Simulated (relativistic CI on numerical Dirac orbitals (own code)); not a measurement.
## Electric-dipole transitions in Cm LXVII

These numbers are calculated, not measured: Dirac-Coulomb-Breit CI, KLI orbitals optimised for each configuration, model QED (radiative potential, 1s self-energy scaled to tabulated hydrogen-like ionisation energies), unscaled Slater integrals (own radial code, finite nucleus).

CI space (outside the closed core [Ar]): 3d10 4s2, 3d10 4s 4p, 3d10 4p2, 3d10 4s 4d, 3d10 4s 4f, 3d10 4d2, 3d10 4p 4d, 3d10 4f2, 3d10 4p 4f, 3d10 4d 4f, 3d10 4s 5s, 3d10 4s 5p, 3d10 4s 5d, 3d10 4s 5f, 3d10 4s 5g, 3d10 4s 6s, 3d10 4s 6p, 3d10 4s 6d, 3d10 4s 6f, 3d9 4s2 4p, 3d10 4s 7s, 3d9 4s2 4d, 3d9 4s2 4f, 3d9 4s2 5s, 3d9 4s2 5p, 3d9 4s2 5d. Double excitations out of closed p, d and f shells are left out; levels of such configurations are missing from the list, as are those of other unlisted configurations, and high levels can miss mixing partners. These lack a partner that the ground configuration has and come out too high: 3d9 4s2 4p, 3d9 4s2 4d, 3d9 4s2 4f, 3d9 4s2 5s, 3d9 4s2 5p.

```
λ vac (nm)                  Lower                   Upper   A (s⁻¹)  log gf  S velocity/length
   0.28935      3d10 4s2 1S_0 [1]  3d9 4s2 4f 1P°_1 [168]  1.30e+15    0.69               0.93
   0.30369      3d10 4s2 1S_0 [1]  3d9 4s2 4f 1P°_1 [160]  8.76e+14    0.56               0.93
   0.69696   3d10 4s 4d 3D_2 [10]   3d10 4s 5f 3F°_3 [96]  4.82e+13    0.39               0.98
   0.72138   3d10 4s 4d 3D_3 [11]   3d10 4s 5f 3F°_4 [97]  5.54e+13    0.59               0.98
   0.72624   3d10 4s 4d 1D_2 [12]   3d10 4s 5f 1F°_3 [98]  5.17e+13    0.46               0.98
   0.80724  3d10 4s 4f 3F°_2 [17]    3d10 4s 5g 3G_3 [99]  9.17e+13    0.80               0.98
   0.80740  3d10 4s 4f 3F°_3 [18]   3d10 4s 5g 3G_4 [100]  9.30e+13    0.91               0.98
   0.81672  3d10 4s 4f 3F°_4 [20]   3d10 4s 5g 3G_5 [101]  9.90e+13    1.04               0.98
   0.81869  3d10 4s 4f 1F°_3 [22]   3d10 4s 5g 1G_4 [102]  9.30e+13    0.92               0.97
    1.9406   3d10 4s 4p 3P°_1 [3]    3d10 4s 4d 3D_2 [10]  8.26e+12    0.37               1.01
    1.9407      3d10 4p2 1D_2 [8]   3d10 4p 4d 3F°_3 [30]  4.35e+12    0.24               1.02
    1.9439      3d10 4p2 3P_0 [4]   3d10 4p 4d 3D°_1 [14]  8.53e+12    0.16               1.02
    2.1460   3d10 4s 4p 3P°_2 [5]      3d10 4p2 3P_2 [19]  4.79e+12    0.22               1.01
    2.1739      3d10 4s2 1S_0 [1]    3d10 4s 4p 1P°_1 [6]  6.55e+12    0.14               0.89
    2.1974   3d10 4s 4d 3D_2 [10]   3d10 4p 4d 3F°_3 [30]  6.65e+12    0.53               1.02
    2.2067  3d10 4s 4f 3F°_4 [20]    3d10 4p 4f 3G_5 [45]  4.23e+12    0.53               1.01
    2.2397   3d10 4s 4d 3D_3 [11]   3d10 4p 4d 3F°_4 [31]  4.72e+12    0.50               1.01
    2.2412   3d10 4s 4p 1P°_1 [6]      3d10 4p2 3P_2 [19]  4.97e+12    0.27               1.01
    3.8647     3d10 4p2 3P_2 [19]   3d10 4p 4d 3D°_3 [33]  1.83e+12    0.46               1.02
    3.8773   3d10 4s 4p 3P°_2 [5]    3d10 4s 4d 3D_3 [11]  1.03e+12    0.21               1.02
```

Terms are leading LS components. Brackets give the number of a level in order of energy, since labels repeat. The list gives strong lines, with weight on those to low levels, among the lowest 172 of 202 levels, so that lines to higher ones, which can be the strongest, are missing. Levels whose partners in the same complex of configurations lie outside the list can be far off, and so can their lines. Rates are taken at the computed energies, electric ones in the length gauge. A velocity-to-length ratio far from 1 marks an uncertain rate.

At this charge energies of transitions that change n are usually good to better than 1 %, and those within a shell (Δn = 0) to a few per cent.

LS names give the leading component of a level, which can be under half, so a name can repeat, a term be missing and a line seem to break the LS rules.

Time and hardware: the calculation behind this needed 1.8 s on one thread of Arm Neoverse V2. The host was shared with other jobs.
